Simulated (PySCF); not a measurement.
Q: What does the PBE0-D3(BJ)/def2-SVP structure of InChI=1S/C6H12FGeP/c1-2-3-6(7)4-5-8(6)9/h2,8H,1,3-5,9H2/t6-,8-/m0/s1 look like in three dimensions?

A: 
```xyz
21
C6H12FGeP angstrom
C      2.9906   -0.5402    1.3885
C      2.0698   -0.6395    0.4310
C      1.4044    0.5155   -0.2477
C     -0.0797    0.5670    0.0216
F     -0.2739    0.7505    1.3901
C     -0.9265    1.6093   -0.7239
C     -2.3216    0.9490   -0.7624
Ge    -1.4343   -0.8117   -0.5453
P     -2.2218   -2.2779    1.0621
H      3.3365    0.4349    1.7468
H      3.4304   -1.4265    1.8529
H      1.7420   -1.6365    0.1061
H      1.8605    1.4670    0.0808
H      1.5488    0.4425   -1.3397
H     -0.5286    1.7205   -1.7462
H     -0.8830    2.6011   -0.2403
H     -2.9271    1.1482   -1.6562
H     -2.9153    1.1858    0.1328
H     -1.1333   -1.5399   -1.8742
H     -1.7590   -1.4196    2.1078
H     -1.0199   -3.0534    1.0505
```

Any rigid rotation of these coordinates is as good. Atoms count from 1 in this order. Ge8 (germanium bonded to 2 C, P and H) has angles from 74.0° to 119.1°. The 4-membered ring C4–C6–C7–Ge8 has internal angles of 74.0° to 102.7° (sum 353°, against 360° for a flat polygon); it is puckered, 0.15 Å rms from its mean plane, widest ring torsion 23°. P9 (three-coordinate phosphorus) is pyramidal (angles 93.4°, 93.0° and 91.0°, sum 277.4°, 0.89 Å off the plane of its three neighbours). The 2 C–Ge bonds span 1.984 Å (C7–Ge8, drawn single) to 2.014 Å (C4–Ge8, drawn single), a spread of 0.030 Å.

Bonds between heavy atoms (Å): C1=C2 1.332, C2–C3 1.496, C3–C4 1.509, C4–F5 1.394, C4–C6 1.536, C6–C7 1.544, C7–Ge8 1.984, Ge8–P9 2.314, C4–Ge8 2.014.

Method: PySCF, PBE0-D3(BJ)/def2-SVP geometry optimisation, gas phase.

Point group: C1 (no symmetry element, even within 0.4 Å). PBE0-D3(BJ)/def2-SVP frequencies: not computed here. One conformer, not necessarily the lowest (C1–C2–C3–C4 -116°, C2–C3–C4–F5 63°, C7–Ge8–P9–H -69° and -162°, C3–C4–C6–C7 153°, C4–C6–C7–Ge8 -23°, C6–C7–Ge8–P9 131°, C3–C4–Ge8–C7 -142°).

The run took about 15 min of CPU time (one thread, shared machine). That covers the optimisation of the geometry.
